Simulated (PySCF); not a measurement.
C2H6Mg, singlet, at a GFN2-xTB geometry (such geometries of metal compounds can be far from the true shape).

PySCF was given this input:
```python
from pyscf import gto, scf, dft

mol = gto.M(
    atom='''
Mg   -0.018199    0.669892    0.108341
C     1.435421   -0.143208   -1.211601
H     1.867308   -1.007684   -0.700534
H     2.253353    0.501908   -1.531633
H     0.928481   -0.511458   -2.106911
C    -1.415249   -0.594346    1.091739
H    -1.513737   -1.468458    0.442555
H    -2.412453   -0.188554    1.263506
H    -1.025595   -0.939138    2.052101
''',
    basis='def2-svp',
    charge=0,
    spin=0,
    verbose=4,
)

mf = dft.UKS(mol)
mf.xc = 'tpss'
mf.kernel()
```

### Question
Predict the number of basis functions from TPSS/def2-SVP run with PySCF.

### Answer
76

### Question
Estimate the total energy that TPSS/def2-SVP returns for this input.

### Answer
-7612.9071 eV

### Question
Predict the HOMO energy from TPSS/def2-SVP.

### Answer
-4.97 eV

### Question
What dipole moment does TPSS/def2-SVP give?

### Answer
2.96 D

### Question
Estimate the HOMO-LUMO gap that TPSS/def2-SVP returns for this input.

### Answer
2.94 eV

### Question
Give the Mulliken (on the basis functions themselves) charges in atom order at the level TPSS/def2-SVP.

### Answer
Mg1 0.59, C2 -0.42, H3 0.05, H4 0.03, H5 0.05, C6 -0.42, H7 0.05, H8 0.03, H9 0.04

### Question
Roughly what does it cost on one core?

### Answer
about 23 core-seconds (a rough figure).
